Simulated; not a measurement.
Ideal-gas functions of CH$_{3}$F$_{2}$NSSi (`N=C(F)S[SiH2]F`) at 800 K and 1 bar, from a frequency run at PBE0-D4/def2-TZVP.

Molar mass 127.19 g/mol, point group Cs (symmetry number 1), electronic degeneracy 1, moments of inertia 85.305, 375.406, 454.584 u Å². Harmonic wavenumbers (cm⁻¹, unscaled): 42, 108, 118, 218, 361, 485, 552, 600, 609, 723, 750, 838, 876, 902, 950, 988, 1231, 1771, 2269, 2286, 3577.

Use S(trans) = R[1.5 ln M + 2.5 ln T − 1.1517]; rotational temperatures θ = 24.2544 K / I; S(rot) = R[ln(√π/σ · √(T³/θAθBθC)) + 1.5]; for each mode x = 1.438777 ν̃/T, S = R[x/(eˣ − 1) − ln(1 − e⁻ˣ)] and H = RT x/(eˣ − 1); 1 cm⁻¹ = 0.0119627 kJ/mol; R = 8.31446 J/(mol·K).

Problem. By hand: the entropy, in J/(mol·K).

Solution. Translation 189.8. Rotation: θ = 0.2843, 0.0646, 0.0534 K, giving 129.4. Vibration, mode by mode: 29.79, 21.95, 21.22, 16.15, 12.05, 9.71, 8.71, 8.07, 7.96, 6.69, 6.43, 5.65, 5.34, 5.15, 4.80, 4.55, 3.22, 1.49, 0.72, 0.71, 0.10, in all 180.5. Electronic 0.0. Sum 499.7 J/(mol·K).

Problem. By hand: H − E and G − E in kJ/mol, counted from the electronic energy.

Solution. Zero-point energy ½ × 20254 × 0.0119627 = 121.1; thermal vibration 67.2; translation, rotation and pV give 4 RT = 26.6. H − E = 214.9 kJ/mol, and G − E = 214.9 − 800 × 499.7/1000 = -184.9 kJ/mol.

Vibration gives 36 % of the entropy, 73.0 J/(mol·K) of it from the modes under 150 cm⁻¹: soft modes count most, and the harmonic formula is weakest for them. The sum counts one conformer and one mirror image; others add a mixing term.

Wall-clock times of runs on this molecule (9 atoms): PBE0-D4/def2-TZVP relaxation, 34 s; PBE0-D4/def2-TZVP vibrational analysis, 1.9 min. They ran on 4 threads of Intel Xeon Platinum 8581C. The hosts were shared, and the program was a development build.
